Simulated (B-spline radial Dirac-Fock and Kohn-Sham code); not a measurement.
**Elastic scattering of 140 eV electrons by the At atom**

Calculated with a B-spline atomic structure program, using relativistic (Dirac) partial waves in the static field of the Dirac-Fock atom with Furness-McCarthy exchange, without polarisation or absorption potentials. Below a few hundred eV the neglected polarisation potential matters, most of all at small angles.

| θ (°) | dσ/dΩ (a₀²/sr) | Sherman function |
| --- | --- | --- |
| 0 | 70.2 | 0.000 |
| 0.5 | 70.1 | 0.000 |
| 1 | 69.9 | 0.000 |
| 2 | 68.8 | -0.001 |
| 4 | 64.6 | -0.002 |
| 8 | 50.9 | -0.003 |
| 12 | 35.9 | -0.003 |
| 16 | 24.3 | 0.002 |
| 24 | 12.2 | 0.033 |
| 32 | 6.40 | 0.082 |
| 45 | 1.65 | 0.122 |
| 60 | 1.19 | -0.197 |
| 75 | 1.36 | -0.160 |
| 90 | 0.993 | -0.014 |
| 105 | 0.269 | 0.218 |
| 120 | 0.0952 | -0.032 |
| 135 | 0.334 | -0.173 |
| 150 | 0.187 | -0.197 |
| 165 | 0.351 | 0.006 |
| 180 | 0.681 | 0.000 |

Problem. What integrated cross sections go with this distribution?

Solution. The total elastic cross section is 29.4 a₀², the first transport cross section 7.90 a₀² and the second, weighted with (3/2) sin²θ, 13.4 a₀². The mean deflection is ⟨1 − cos θ⟩ = 0.269, and 6.8 % of the collisions scatter beyond 90°.

On this grid of angles the cross section has minima near 60°, 120°, 150°, from interference among the few low partial waves with large phase shifts.
